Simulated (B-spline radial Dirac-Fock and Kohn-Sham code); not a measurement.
## Scattering functions of Ra

System: atomic radium, [Rn] 6d1 7s1 (not the ground configuration).

Input file task.json (cfg lists n, l and occupation; rrms is the nuclear radius in fm):

```json
{"items": [{
  "Z": 88,
  "q": 0,
  "cfg": [[1, 0, 2], [2, 0, 2], [2, 1, 6], [3, 0, 2], [3, 1, 6], [3, 2, 10], [4, 0, 2], [4, 1, 6], [4, 2, 10], [4, 3, 14], [5, 0, 2], [5, 1, 6], [5, 2, 10], [6, 0, 2], [6, 1, 6], [6, 2, 1], [7, 0, 1]],
  "A": 226,
  "rrms": 5.7211,
  "do": ["scatter"],
  "s": [0.0, 0.05, 0.1, 0.15, 0.2, 0.25, 0.3, 0.35, 0.4, 0.45, 0.5, 0.6, 0.7, 0.8, 0.9, 1.0, 1.1, 1.2, 1.4, 1.6, 1.8, 2.0, 2.5, 3.0, 3.5, 4.0, 5.0, 6.0],
  "pz": [0, 0.1, 0.2, 0.3, 0.4, 0.5, 0.6, 0.8, 1.0, 1.2, 1.4, 1.6, 1.8, 2.0, 2.5, 3.0, 4.0, 5.0, 7.0, 10.0, 15.0, 20.0, 30.0, 40.0, 60.0, 100.0],
  "hv_scatter": [2000, 5000, 8047.8, 17479.3, 30000, 50000, 100000, 1000000]
}]}
```

Launch: `python xray_run.py task.json out`

The computed values come from a radial finite-basis atomic code: Dirac-Fock orbitals of the configuration average with a finite nucleus. f₀ is the Fourier transform of the spherical electron density, S the Waller-Hartree incoherent function, and s = sin θ/λ. The electron scattering factor follows from the Mott-Bethe formula f_e = 0.023934 Å⁻¹·(Z − f₀)/s².

```
s (Å⁻¹)      f₀       S  f_e (Å)
      0  88.000   0.000        –
   0.05  86.136   2.238   17.843
    0.1  82.290   5.432   13.666
   0.15  78.031   8.591   10.604
    0.2  73.704  11.678    8.554
   0.25  69.532  14.644    7.072
    0.3  65.666  17.412    5.939
   0.35  62.132  19.887    5.054
    0.4  58.887  22.092    4.355
   0.45  55.876  24.131    3.797
    0.5  53.061  26.088    3.345
    0.6  47.951  29.860    2.663
    0.7  43.499  33.407    2.174
    0.8  39.657  36.674    1.808
    0.9  36.330  39.627    1.527
      1  33.406  42.245    1.307
    1.1  30.790  44.551    1.132
    1.2  28.420  46.605    0.990
    1.4  24.313  50.216    0.778
    1.6  21.014  53.426    0.626
    1.8  18.488  56.362    0.513
      2  16.619  59.068    0.427
    2.5  13.699  64.847    0.285
      3  11.643  69.148    0.203
    3.5   9.733  72.247    0.153
      4   8.060  74.578    0.120
      5   5.871  77.955    0.079
      6   4.837  80.303    0.055
```

f₀ starts at the number of electrons, 88, and has fallen to half at s ≈ 0.69 Å⁻¹. The sum of ⟨r²⟩ over the electrons is 115.3 bohr². It fixes the forward electron scattering factor, f_e(0) = (a₀/3)Σ⟨r²⟩ = 20.339 Å.
